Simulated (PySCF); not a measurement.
HO, charge +1, triplet, at a GFN2-xTB geometry (a state made from the parent by changing its charge; the spin is typed, not shown lowest); PBE0/6-31G, frequencies (PySCF).

Here is a job for PySCF.
```python
from pyscf import gto, scf, dft
from pyscf.hessian import thermo

mol = gto.Mole()
mol.atom = '''
    O    -0.00000000   -0.00000000   -0.11663637
    H     0.00000000    0.00000000    0.93309097
'''
mol.basis = '6-31g'
mol.charge = 1
mol.spin = 2
mol.verbose = 3
mol.build()

mf = dft.UKS(mol)
mf.xc = 'pbe0'
mf.kernel()
hess = mf.Hessian().kernel()
freq = thermo.harmonic_analysis(mf.mol, hess)
thermo.dump_normal_mode(mf.mol, freq)
th = thermo.thermo(mf, freq['freq_au'], 298.15, 101325)
thermo.dump_thermo(mf.mol, th)
```

What the program printed (banner, timings and long lists left out):

```
converged SCF energy = -75.158128807119  <S^2> = 2.0048767  2S+1 = 3.0032493
Mode                                 0
Irrep
Freq [cm^-1]                     2927.8129
Reduced mass [au]                   1.0673
Force const [Dyne/A]                5.3903
Char temp [K]                    4212.4709
Normal mode                   x     y     z
       0   O                 0.00  0.00 -0.06
       1   H                 0.00  0.00  0.97
temperature 298.1500 [K]
pressure 101325.00 [Pa]
Rotational constants [GHz] inf 483.65816 483.65816
Symmetry number 1
Zero-point energy (ZPE) 0.00667 [Eh]   17512.210 [J/mol]
                           tot       elec      trans        rot        vib
Entropy [J/mol/K]       182.761      9.134    144.086     29.541      0.000
Cv [J/mol/K]             20.787      0.000     12.472      8.314      0.001
Cp [J/mol/K]             29.102      0.000     20.786      8.314      0.001
Internal energy [J/mol]                      3718.434   2478.956  17512.236
Internal energy [Eh]   -75.14910  -75.15813
Enthalpy [J/mol]                             6197.391   2478.956  17512.236
Enthalpy [Eh]          -75.14815
Gibbs free energy [J/mol]                  -36761.825  -6328.602  17512.208
Gibbs free energy [Eh] -75.16891
```
